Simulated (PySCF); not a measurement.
# Distorted geometries of [Ra(NC)]+

[Ra(NC)]+ (singlet). PySCF 2.14.0, RKS PBE, Ra CRENBL with ECP78, N def2-SVP, C def2-SVP; non-relativistic Hamiltonian with scalar-relativistic core potentials where named; density fitting; no spin-orbit coupling. Relaxed geometry:

```xyz
3

Ra    0.0000    0.0000   -0.1939
N     0.0000    0.0000    2.2745
C     0.0000    0.0000    3.4743
```

Task: Order these distorted geometries by energy above the relaxed one, lowest first.
A.
```xyz
3

Ra   -0.1342    0.0263   -0.2717
N     0.0252    0.1207    2.2953
C     0.1090   -0.1470    3.5314
```
B.
```xyz
3

Ra    0.0184   -0.0356   -0.0812
N    -0.0471    0.0819    2.2340
C     0.0286   -0.0464    3.4021
```
C.
```xyz
3

Ra    0.0669    0.0571   -0.2788
N    -0.0703   -0.0472    2.3075
C     0.0034   -0.0099    3.5263
```

Result: C (0.10 eV), B (0.17 eV), A (0.26 eV).

Task: Which forces (eV/Å) act in the one that lies 0.26 eV up?

Result: 
```
Ra   0.06  0.05  1.01
N    0.29 -1.20  4.22
C   -0.35  1.15 -5.23
```
Forces carry noise of the integration grid, about 0.01 to 0.03 eV/Å.

Timing: 4 timed runs behind this (inputs of 3 atoms) needed 1.1 to 5.6 s of wall time each, on 2 threads of Intel Xeon Platinum 8375C (Ice Lake). The hosts were shared with other jobs.
